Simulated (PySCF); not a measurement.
Geometry:
```json
{"atom": "Ga1", "x (Å)": "-0.010", "y (Å)": "-1.811", "z (Å)": "-0.779"}
{"atom": "H2", "x (Å)": "0.592", "y (Å)": "-3.271", "z (Å)": "-0.766"}
{"atom": "H3", "x (Å)": "-0.973", "y (Å)": "-1.288", "z (Å)": "-1.916"}
{"atom": "N4", "x (Å)": "-0.889", "y (Å)": "-1.495", "z (Å)": "0.993"}
{"atom": "C5", "x (Å)": "0.005", "y (Å)": "-1.720", "z (Å)": "2.137"}
{"atom": "Ga6", "x (Å)": "-1.921", "y (Å)": "0.236", "z (Å)": "1.055"}
{"atom": "H7", "x (Å)": "-1.701", "y (Å)": "0.893", "z (Å)": "2.468"}
{"atom": "H8", "x (Å)": "-3.340", "y (Å)": "-0.089", "z (Å)": "0.444"}
{"atom": "N9", "x (Å)": "-0.930", "y (Å)": "1.361", "z (Å)": "-0.282"}
{"atom": "C10", "x (Å)": "-1.427", "y (Å)": "2.743", "z (Å)": "-0.249"}
{"atom": "Ga11", "x (Å)": "1.060", "y (Å)": "1.325", "z (Å)": "-0.059"}
{"atom": "H12", "x (Å)": "1.381", "y (Å)": "1.367", "z (Å)": "1.484"}
{"atom": "H13", "x (Å)": "1.665", "y (Å)": "2.353", "z (Å)": "-1.094"}
{"atom": "N14", "x (Å)": "1.527", "y (Å)": "-0.522", "z (Å)": "-0.713"}
{"atom": "C15", "x (Å)": "2.202", "y (Å)": "-0.514", "z (Å)": "-2.019"}
{"atom": "H16", "x (Å)": "-1.624", "y (Å)": "-2.206", "z (Å)": "1.024"}
{"atom": "H17", "x (Å)": "0.767", "y (Å)": "-0.928", "z (Å)": "2.170"}
{"atom": "H18", "x (Å)": "0.518", "y (Å)": "-2.694", "z (Å)": "2.067"}
{"atom": "H19", "x (Å)": "-0.539", "y (Å)": "-1.679", "z (Å)": "3.093"}
{"atom": "H20", "x (Å)": "-1.147", "y (Å)": "0.964", "z (Å)": "-1.199"}
{"atom": "H21", "x (Å)": "-2.517", "y (Å)": "2.789", "z (Å)": "-0.414"}
{"atom": "H22", "x (Å)": "-1.224", "y (Å)": "3.183", "z (Å)": "0.740"}
{"atom": "H23", "x (Å)": "-0.932", "y (Å)": "3.374", "z (Å)": "-1.006"}
{"atom": "H24", "x (Å)": "2.185", "y (Å)": "-0.894", "z (Å)": "-0.026"}
{"atom": "H25", "x (Å)": "1.515", "y (Å)": "-0.126", "z (Å)": "-2.786"}
{"atom": "H26", "x (Å)": "3.094", "y (Å)": "0.133", "z (Å)": "-2.018"}
{"atom": "H27", "x (Å)": "2.508", "y (Å)": "-1.529", "z (Å)": "-2.327"}
```

Geometry: PBE0-D3(BJ)/def2-SVP; GIAO absolute shieldings from PySCF 2.14, gas phase, non-relativistic, averaged over equivalent atoms.

At PBE0/pcSseg-1 (pcSseg-2 on Ga) (381 basis functions):
```json
{"atoms": "Ga1/Ga6/Ga11", "σ (ppm)": "1480.3"}
{"atoms": "H2/H3/H7/H8/H12/H13", "σ (ppm)": "26.99"}
{"atoms": "H17/H18/H19/H21/H22/H23/H25/H26/H27", "σ (ppm)": "28.71"}
{"atoms": "H16/H20/H24", "σ (ppm)": "30.77"}
{"atoms": "N4/N9/N14", "σ (ppm)": "241.0"}
{"atoms": "C5/C10/C15", "σ (ppm)": "150.6"}
```

Predict the values at PBE/pcSseg-1 (pcSseg-2 on Ga) on the same geometry.

Results:


```csv
atoms,σ at PBE/pcSseg-1 (pcSseg-2 on Ga),change
Ga1/Ga6/Ga11,1410.5,-69.8
H2/H3/H7/H8/H12/H13,26.71,-0.28
H17/H18/H19/H21/H22/H23/H25/H26/H27,28.59,-0.12
H16/H20/H24,30.44,-0.33
N4/N9/N14,228.8,-12.2
C5/C10/C15,145.0,-5.6
```

The largest change is at Ga1/Ga6/Ga11 (Ga bonded to 2 N, 2 H). Cost: 381 basis functions.

Relativistic effects, spin–orbit coupling among them, are left out; they matter for Ga and for the light atoms bonded to it. The averaged Ga atoms aren't alike in the static structure (σ from 1475 to 1490 ppm); the average presumes fast exchange among these sites.

Wall times with 27 atoms in the input: PBE/pcSseg-1 Ga:pcSseg-2 NMR shielding, 91 s; PBE0/pcSseg-1 Ga:pcSseg-2 NMR shielding, 1.7 min. They ran on 2 threads of Intel Xeon 6975P-C. Each time covers all that its run computed. The hosts were shared with other jobs.
